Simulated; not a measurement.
Si₄C₆. Total charge 0; singlet. Geometry PBE-D4/def2-SVP, basis def2-TZVP.

```xyz
10

Si    0.865    2.577    0.049
Si    2.537    0.956    0.686
Si   -2.029   -1.093    1.231
Si   -1.264    1.706   -0.765
C    -1.056    0.435    0.630
C     0.272    0.706    0.273
C    -0.214   -1.904   -0.695
C     0.963   -1.330   -0.815
C     1.395   -0.206   -0.225
C    -1.470   -1.848   -0.369
```

```tsv
run	HOMO (eV)	LUMO (eV)
A	-7.80	-1.57
B	-5.83	-3.37
C	-5.26	-4.03
D	-5.11	-4.03
E	-6.71	-2.36
```

LC-ωPBE has ω = 0.4 bohr⁻¹. Another isomer (singlet) lies 1.46 eV lower at PBE0-D4/def2-TZVP; other spin states weren't run for this one.

The runs used CAM-B3LYP, LC-ωPBE, PBE, PBE0, r2SCAN. Estimate which is which.

A LC-ωPBE (range-separated); B PBE0 (25 % exact exchange); C r2SCAN (0 % exact exchange); D PBE (0 % exact exchange); E CAM-B3LYP (range-separated). Exact exchange lowers occupied and raises empty levels; among semilocal functionals meta-GGAs tend to open the gap a little, and such runs are hard to tell apart. The gap grows from 1.08 eV (PBE) to 6.23 eV (LC-ωPBE). The restricted singlet is unstable towards broken spin symmetry in Hartree–Fock (as tested in another run); at LC-ωPBE/def2-TZVP, PBE0-D4/def2-TZVP, r2SCAN-D4/def2-TZVP, PBE-D4/def2-TZVP and others this wasn't settled.

Time and hardware: 5 timed runs behind this (inputs of 10 atoms) needed 6 to 14 s of wall time each (median 10 s), on 4 threads of Arm Neoverse V2. Of these: PBE-D4/def2-TZVP single point, 6 s; LC-wPBE/def2-TZVP single point, 8 s; r2SCAN-D4/def2-TZVP single point, 10 s; PBE0-D4/def2-TZVP single point, 12 s. Each time covers all that its run computed. The hosts were shared, and the program was a development build.
